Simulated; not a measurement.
Q: Isoelectronic series with 55 electrons, each ion in its NIST ground configuration. Method: scalar-relativistic Kohn-Sham, r2SCAN, spin-polarised, spherical densities, finite nucleus; open shells are filled with parallel spins first (spin-orbit coupling, left out, can overturn this in heavy ions); meta-GGA in the generalised Kohn-Sham scheme; Fermi nuclear charge, rms radius of each element as measured or else 0.836 A^(1/3) + 0.57 fm; computed with a radial shooting solver on a logarithmic mesh with Libxc functionals. Total energies (hartree) and mean radii <r> (bohr) (* marks an orbital that is empty in some or all of the ions):

| ion | configuration | E (hartree) | 5p down* | 5p up* | 5s down* | 5s up* |
|---|---|---|---|---|---|---|
| La2+ | [Xe] 5d1 | -8493.3608 | 1.782 | 1.798 | 1.560 | 1.568 |
| Nd5+ | [Kr] 4d10 4f2 5s2 5p5 | -9619.1703 | 1.549 | 1.534 | 1.390 | 1.380 |
| Eu8+ | [Kr] 4d10 4f5 5s2 5p2 | -10827.6942 | 1.377 | 1.365 | 1.258 | 1.246 |
| Dy11+ | [Kr] 4d10 4f7 5s2 | -12122.4479 | 1.236 | 1.224 | 1.141 | 1.124 |
| Tm14+ | [Kr] 4d10 4f9 | -13502.5931 | 1.124 | 1.113 | 1.036 | 1.027 |
| Hf17+ | [Kr] 4d10 4f9 | -14973.2230 | 1.012 | 1.004 | 0.9394 | 0.9331 |
| Re20+ | [Kr] 4d10 4f9 | -16534.2823 | 0.9225 | 0.9162 | 0.8596 | 0.8547 |
| Pt23+ | [Kr] 4d10 4f9 | -18188.1735 | 0.8478 | 0.8428 | 0.7922 | 0.7882 |
| Tl26+ | [Kr] 4d10 4f9 | -19937.7334 | 0.7847 | 0.7806 | 0.7343 | 0.7311 |
| Po29+ | [Kr] 4d10 4f9 | -21786.0300 | 0.7305 | 0.7271 | 0.6840 | 0.6812 |
| Fr32+ | [Kr] 4d10 4f9 | -23736.5099 | 0.6834 | 0.6805 | 0.6396 | 0.6373 |
| Th35+ | [Kr] 4d10 4f9 | -25793.3354 | 0.6420 | 0.6395 | 0.6002 | 0.5982 |
| Np38+ | [Kr] 4d10 4f9 | -27961.5136 | 0.6052 | 0.6031 | 0.5648 | 0.5631 |
| Es44+ | [Kr] 4d10 4f9 | -32650.7484 | 0.5428 | 0.5411 | 0.5038 | 0.5025 |
| No47+ | [Kr] 4d10 4f9 | -35184.6179 | 0.5160 | 0.5145 | 0.4771 | 0.4760 |

Estimate the row of Cm41+ ([Kr] 4d10 4f9).

A: E (hartree) -30245.1560; 5p down* 0.5724; 5p up* 0.5705; 5s down* 0.5329; 5s up* 0.5314.

Run times: 16 timed runs behind this needed 0.17 to 0.2 s of wall time each (median 0.18 s), on one thread (processor not recorded).
